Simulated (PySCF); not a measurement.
C₂H₆F₄Ga₂O₂, neutral, multiplicity 1. Atoms are numbered in the order given.

```xyz
16

Ga     0.0000     0.0000     1.4465
Ga     0.0000     0.0000    -1.4465
O     -0.5772    -1.1154     0.0000
C     -0.5813    -2.5525     0.0000
H     -0.0566    -2.9198     0.8938
H     -1.6198    -2.9148     0.0000
H     -0.0566    -2.9198    -0.8938
F      1.2396    -0.8562     2.3372
F     -1.2396     0.8562     2.3372
O      0.5772     1.1154     0.0000
C      0.5813     2.5525     0.0000
H      0.0566     2.9198    -0.8938
H      0.0566     2.9198     0.8938
H      1.6198     2.9148     0.0000
F      1.2396    -0.8562    -2.3372
F     -1.2396     0.8562    -2.3372
```
Charge 0, spin multiplicity 1.

The structure is a stationary point at B3LYP-D3(BJ)/def2-SVP. The isomer is the one that the SMILES or the coordinates give; other isomers of the formula were not compared. The values are those of a single conformer.

Method: PySCF with C-PCM-M06-2X/def2-SVP.

The values are the electrostatic part of the solvation free energy, E(continuum) − E(gas) at the gas-phase geometry, in a cavity of scaled van der Waals radii (PySCF's table); cavitation and dispersion terms are not included. A continuum can't describe solvent molecules that bind to the metal. In vacuum the orbital gap is 11.07 eV. The dipole moment in vacuum is 0.00 D.

Computed values in water (ε = 78.36), dimethylsulfoxide (ε = 46.83), cyclohexanone (ε = 15.62):
| solvent | ε | ΔG(elec) (kcal/mol) | dipole (D) | gap (eV) |
|---|---|---|---|---|
| water | 78.36 | -14.1 | 0.00 | 10.78 |
| dimethylsulfoxide | 46.83 | -13.9 | 0.00 | 10.78 |
| cyclohexanone | 15.62 | -13.3 | 0.00 | 10.80 |
